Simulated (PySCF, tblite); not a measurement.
Isomers of C7H12N2. Computed values, GFN2-xTB/tblite, gas phase, harmonic and unscaled. Errors from tens to a few hundred cm⁻¹ against measured bands are possible. One conformer each.

Electronic energies: PBE0-D3(BJ)/def2-SVP at its own geometries (PySCF, gas phase).

```json
{"SMILES": "C=CN1CCCN1C=C", "electronic energy, lowest = 0 (kJ/mol)": "201.1"}
{"SMILES": "CC(C)(C)c1cn[nH]c1", "electronic energy, lowest = 0 (kJ/mol)": "0.0"}
{"SMILES": "C=C[C@H]1C=NN(CC)C1", "electronic energy, lowest = 0 (kJ/mol)": "158.0"}
```

**Question.** How do GFN2-xTB zero-point energies change the relative energies?

**Answer.** 
```
             SMILES  ZPE (kJ/mol)  of it from modes above 1550 cm⁻¹  electronic (kJ/mol)  with ZPE, lowest = 0 (kJ/mol)  lowest mode (cm⁻¹)  rings
 CC(C)(C)c1cn[nH]c1         474.1                             231.4                  0.0                            0.0                  30      1
C=C[C@H]1C=NN(CC)C1         468.3                             237.3                158.0                          152.2                  53      1
      C=CN1CCCN1C=C         468.1                             238.8                201.1                          195.1                  56      1
```

The zero-point energies span 6.0 kJ/mol, from `C=CN1CCCN1C=C` to `CC(C)(C)c1cn[nH]c1`. The order is unchanged.

**Question.** And how do the electronic energies of GFN2-xTB itself compare?

**Answer.** `CC(C)(C)c1cn[nH]c1` 0.0; `C=C[C@H]1C=NN(CC)C1` 128.4; `C=CN1CCCN1C=C` 155.2 kJ/mol, lowest = 0. Against the energies above, taken from the same isomer `CC(C)(C)c1cn[nH]c1`, the largest difference is 45.9 kJ/mol. The two levels were optimised apart and needn't hold the same conformer.

**Question.** What do entropy and thermal enthalpy add at 298.15 K and 1 bar (rigid rotor, harmonic oscillator, one conformer each)?

**Answer.** 
```
             SMILES  point group  symmetry number  S (J/(mol K))  H − H(0) (kJ/mol)  ZPE + H − H(0) − TS (kJ/mol)
 CC(C)(C)c1cn[nH]c1           Cs                1          394.8              27.26                         383.6
C=C[C@H]1C=NN(CC)C1           C1                1          407.2              27.94                         374.9
      C=CN1CCCN1C=C           C1                1          395.3              27.14                         377.4
```

Wall time of the runs with 21 atoms in the input: PBE0-D3(BJ)/def2-SVP geometry optimisation in PySCF (3 runs), 1.8 to 3 min each. They ran on one thread of Arm Neoverse V2 or Intel Xeon 6975P-C. Each time covers all that its run computed. The hosts were shared with other jobs.
